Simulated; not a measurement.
Values are calculated unless marked as measured or tabulated.
Species: the berkelium ion Bk2+. Configuration: [Rn] 5f7 7s2 (not the ground configuration).

Level of theory: Dirac Kohn-Sham, PBEsol, spin-unpolarised, spherical densities, point nucleus; open shells fill j = l - 1/2 first (a radial shooting solver on a logarithmic mesh with Libxc functionals).

Energy parts (eV):
total: -876764.03
kinetic: 1111873.93
electron-nucleus: -2296385.84
Hartree: 321908.27
exchange-correlation: -14160.40

Orbitals (lengths in bohr, moments of r in powers of bohr; <r^-3> diverges for s and p1/2; r(max) is where P^2 peaks):
orbital  occ.  eigenvalue (eV)  <r^-3>      <r>   <1/r>    r(max)
1s1/2       2        -131995.2       -  0.01257   136.1  0.007335
2s1/2       2        -25179.65       -  0.05194   34.80   0.04464
2p1/2       2        -24311.43       -  0.04176   34.63   0.03137
2p3/2       4        -19311.58   42890  0.05271   24.23   0.04099
3s1/2       2        -6481.949       -   0.1356   12.56    0.1264
3p1/2       2        -6089.221       -   0.1271   12.43    0.1167
3p3/2       4        -4921.080   10890   0.1467   9.675    0.1357
3d3/2       4        -4316.223    1949   0.1261   9.580    0.1039
3d5/2       6        -4086.991    1451   0.1318   9.057    0.1088
4s1/2       2        -1721.087       -   0.2934   5.385    0.2807
4p1/2       2        -1541.865       -   0.2909   5.265    0.2762
4p3/2       4        -1229.083    2959   0.3289   4.317    0.3124
4d3/2       4        -949.1509   502.9   0.3235   4.143    0.2993
4d5/2       6        -892.8222   363.7   0.3345   3.959    0.3095
4f5/2       6        -524.0344   92.81   0.3190   3.713    0.2598
4f7/2       8        -508.7055   86.23   0.3243   3.643    0.2641
5s1/2       2        -411.5327       -   0.6010   2.429    0.5748
5p1/2       2        -339.2285       -   0.6212   2.314    0.5884
5p3/2       4        -260.2170   744.1   0.7012   1.955    0.6614
5d3/2       4        -155.1168   107.5   0.7712   1.738    0.7044
5d5/2       6        -143.3071   76.47   0.7985   1.666    0.7276
5f5/2       6         -29.7220   10.52    1.117   1.181    0.8769
5f7/2       1         -28.0665   9.538    1.146   1.151    0.8938
6s1/2       2         -78.7838       -    1.302   1.034     1.201
6p1/2       2         -56.8053       -    1.437  0.9256     1.298
6p3/2       4         -43.1557   122.7    1.666  0.7766     1.491
7s1/2       2         -18.6082       -    3.090  0.4104     2.820

The highest occupied level is 7s1/2 at -18.608 eV. Summed over all electrons, <r^2> = 67.81 bohr^2, which gives a Langevin (diamagnetic) susceptibility term of -53.7 x 10^-6 cm^3/mol. The density falls to 0.001 e/bohr^3 at r = 4.48 bohr.

Run time: the calculation behind this needed 0.23 s of wall time on one thread (processor not recorded).
